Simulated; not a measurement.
Reactions of C₂H₆FMgN, SMILES `C[N](C)[Mg][F]`.

Program: an electronic-structure code. Geometries: PBE0-D4/def2-TZVP. ΔE: electronic, gas phase. CBS: MP2 limit from def2 TZ/QZ plus the TZ coupled-cluster correction, frozen cores. This one scheme is used for every species. Elements past krypton have def2 core potentials. For Mg, Zr outer-core shells are correlated without core-valence functions, which leaves a few kJ/mol of doubt a bond. Each species was taken in one conformer, which may not be the lowest.

Task: Order these by ΔE at CCSD(T)/CBS, lowest first. (Best estimate.)
A. `C[N](C)[Mg][F]` → `[F][MgH]` + `C=NC`
B. `C[N](C)[Mg][F]` + `[CH3][Zr]([F])([F])[F]` → `[CH3][Mg][F]` + `C[N](C)[Zr]([F])([F])[F]`
C. `C[N](C)[Mg][F]` + CH₃OH → `C[O][Mg][F]` + dimethylamine
D. `C[N](C)[Mg][F]` + `N[SiH2][SiH](F)S` → `C[N](C)[Mg][NH2]` + `F[SiH2][SiH](F)S`
E. `C[N](C)[Mg][F]` + silanol → `[F][Mg][O][SiH3]` + dimethylamine
F. `C[N](C)[Mg][F]` + `SC[SiH2]S` → `C[N](C)[Mg][SH]` + `FC[SiH2]S`

Result: E (-26.9 kcal/mol), C (-17.6 kcal/mol), B (-14.9 kcal/mol), D (+10.8 kcal/mol), F (+25.6 kcal/mol), A (+36.4 kcal/mol).

Largest T1 diagnostic: 0.017, for `[CH3][Zr]([F])([F])[F]`.

Wall-clock times of runs on species here: PBE0-D4/def2-TZVP vibrational analysis (16 runs), 5.5 s to 3 min each. They ran on 2 to 4 threads of various AMD EPYC, Arm Neoverse and Intel Xeon processors (where recorded), plus one NVIDIA H100 GPU for one of the runs. Some shared hosts and GPUs; development build.
